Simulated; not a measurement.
The cluster C₈S⁺. The state is a doublet with charge 1. Geometry PBE0-D4/def2-SVP; atoms count from 1.

```xyz
9

S     2.8048   -1.1806    0.2481
C    -3.9717    3.0637   -0.5239
C    -0.7363    1.0005   -0.0666
C    -1.7884    1.7158   -0.1631
C     0.3364    0.2723    0.0319
C     1.3666   -0.4485    0.1286
C     2.4572   -2.8236    0.2989
C    -2.8549    2.4446   -0.2473
C     2.3863   -4.0442    0.2933
```

The charge 1 doublet is spin-contaminated (final ⟨S²⟩ up to 1.41, 0.75 for a pure state). Another isomer (doublet) lies 4.68 eV lower at PBE0-D4/def2-TZVP; other spin states weren't run for this one.

(1) Estimate the Mulliken populations from the PBE0/def2-TZVP orbitals of the program.

(2) Where does the spin sit?

(3) And the Mayer bond orders between heavy atoms (over 0.3)?

Results:

(1) 
```json
{"atom": "S1", "charge (e)": "0.37", "spin (α − β)": "0.21"}
{"atom": "C2", "charge (e)": "0.01", "spin (α − β)": "-0.09"}
{"atom": "C3", "charge (e)": "0.04", "spin (α − β)": "-0.23"}
{"atom": "C4", "charge (e)": "0.10", "spin (α − β)": "0.20"}
{"atom": "C5", "charge (e)": "0.16", "spin (α − β)": "0.20"}
{"atom": "C6", "charge (e)": "-0.02", "spin (α − β)": "-0.18"}
{"atom": "C7", "charge (e)": "-0.11", "spin (α − β)": "-0.23"}
{"atom": "C8", "charge (e)": "0.17", "spin (α − β)": "-0.21"}
{"atom": "C9", "charge (e)": "0.27", "spin (α − β)": "1.32"}
```
Mulliken values depend strongly on the basis.

(2) Summed by element: S 0.21, C 0.79, of 1 unpaired in all. Largest on single atoms: C9 1.32, C7 -0.23, C3 -0.23.

(3) S1–C6 1.60 (1.62 Å); S1–C7 1.21 (1.68 Å); C2–C8 1.40 (1.31 Å); C3–C4 1.96 (1.28 Å); C3–C5 1.80 (1.30 Å); C4–C8 1.89 (1.29 Å); C5–C6 1.93 (1.26 Å); C7–C9 2.55 (1.22 Å).
